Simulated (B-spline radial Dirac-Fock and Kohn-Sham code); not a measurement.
## Sg⁺: eigenvalues, ΔSCF and the reference

System: seaborgium as Sg⁺, configuration 1s2 2s2 2p6 3s2 3p6 3d10 4s2 4p6 4d10 4f14 5s2 5p6 5d10 5f14 6s2 6p6 6d3 7s2 (predicted ground configuration).

The density-functional columns are spherical, spin-unpolarised Dirac-Kohn-Sham results without Breit or QED terms: −ε is minus the orbital energy of the initial state and ΔSCF the difference of two total energies. The reference in the last column comes from Dirac-Fock energy differences between relaxed states, corrected for Breit and QED terms. All numbers are from a radial finite-basis atomic code, in eV; a selection of levels is shown. For the 1s level of heavy atoms much of the gap between ΔSCF and the reference is the Breit and QED part, -1228.7 eV here; for other levels the error of the functional can be larger.

```csv
level,PBE −ε,PBE ΔSCF,LDA −ε,LDA ΔSCF,Dirac-Fock
1s,165125.3,166123.0,165008.7,166001.7,164752.3
2s,32680.5,32874.5,32659.2,32853.7,32835.0
2p1/2,31749.7,32012.9,31737.9,32001.2,31802.6
2p3/2,23779.0,23958.7,23775.7,23955.7,23933.5
3s,8617.3,8674.3,8611.5,8668.7,8744.5
3p1/2,8171.9,8235.1,8169.0,8232.4,8268.1
3p3/2,6269.3,6319.0,6268.6,6318.5,6376.1
3d3/2,5571.0,5632.4,5571.2,5632.6,5651.9
3d5/2,5224.2,5281.5,5224.4,5281.8,5310.3
4s,2382.8,2406.5,2380.3,2404.2,2461.5
4p1/2,2169.6,2193.8,2168.4,2192.7,2235.9
4p3/2,1639.8,1660.4,1639.0,1659.7,1705.1
4d3/2,1306.1,1327.3,1306.0,1327.3,1355.6
4d5/2,1215.8,1236.1,1215.8,1236.1,1265.0
4f5/2,776.4,798.6,776.9,799.1,804.0
4f7/2,750.5,772.3,751.0,772.7,778.7
5s,584.0,595.7,584.2,596.0,618.3
5p1/2,492.2,503.7,492.7,504.3,520.4
5p3/2,347.8,358.2,347.5,357.9,378.3
5d3/2,213.8,223.7,213.8,223.7,234.3
5d5/2,192.8,202.5,192.7,202.4,213.3
5f5/2,40.47,48.81,40.61,48.97,46.88
5f7/2,36.77,44.97,36.90,45.12,43.27
6s,98.99,106.2,99.34,106.6,111.0
6p1/2,69.21,76.04,69.62,76.49,76.81
6p3/2,44.02,50.06,44.31,50.38,50.53
6d,11.87,16.52,12.16,16.84,15.36
7s,14.19,17.91,14.44,18.22,15.84
```

Task: Order the estimates of the K (1s) level by their distance from the Dirac-Fock value, nearest first.
A. PBE −ε
B. PBE ΔSCF
C. LDA −ε
D. LDA ΔSCF

Result: C (256.3 eV), A (372.9 eV), D (1249.4 eV), B (1370.7 eV).

An eigenvalue near the reference for a deep level is a cancellation of errors: it lacks relaxation, carries self-interaction and omits Breit and QED terms.

Values without a named source are computed, but for edge energies of neutral atoms, which are taken from tables.
